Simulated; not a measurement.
Program: an electronic-structure code.

Input file:

```yaml
crystal:
  periodic: [false, false, false]
  atoms:
    - { symbol: Al, position_ang: [0.2874, -0.1936, 0.4478] }
    - { symbol: S, position_ang: [0.4071, 2.1797, -0.7011] }
    - { symbol: "N", position_ang: [1.8994, -0.9132, 0.2942] }
    - { symbol: "N", position_ang: [-0.8574, -0.1023, 1.8025] }
    - { symbol: H, position_ang: [-0.4073, 0.7913, -1.4949] }
    - { symbol: "N", position_ang: [-0.8243, -0.4793, -1.475] }
    - { symbol: H, position_ang: [-0.7293, 2.5185, -0.1033] }
    - { symbol: H, position_ang: [2.3343, -1.5762, 0.9184] }
    - { symbol: H, position_ang: [2.588, -0.6055, -0.3792] }
    - { symbol: H, position_ang: [-1.7252, 0.413, 1.8575] }
    - { symbol: H, position_ang: [-0.7308, -0.6018, 2.6704] }
    - { symbol: H, position_ang: [-0.4105, -0.9494, -2.2679] }
    - { symbol: H, position_ang: [-1.8314, -0.481, -1.5693] }
magnetization:
  spin_polarized: true
basis:
  gaussian: { orbitals: STO-3G }
hamiltonian:
  xc: b3lyp
  dispersion: d4
md:
  timestep: 0.5
  n_steps: 25
  ensemble: nve
  temperature: 30000.0
  initial_velocities: maxwell_boltzmann
  seed: 679740
```

Launched with:

```bash
$ dft run input.yaml --threads 1 --pin off --max-ram 2048MiB --backend cpu --events-out ev --progress --plain --runs-dir out
```

**Question.** What happens when this is run, and what is wrong with the input?

**Answer.** The starting temperature is far beyond what bonds survive. The program accepted the input, but its numbers aren't properties of this system. The calculation hadn't finished when its time ran out.

```
md step     0: t =     0.00 fs  T = 30000.0 K  F+E_penalty+E_count = -21774.91914226 eV  E_kin = 42.655800 eV  conserved = -21732.26334261 eV  (24 SCF iters)
[... lines left out ...]
Error: SIGTERM received: run cancelled behind 257 evaluations of the mean field
```

Timing: the B3LYP-D4/STO-3G dynamics run behind this (13 atoms in its input) was stopped at its time limit after 90 s of wall time on one thread of Arm Neoverse V2. The host was shared, so the time is rough. The program was a development build.
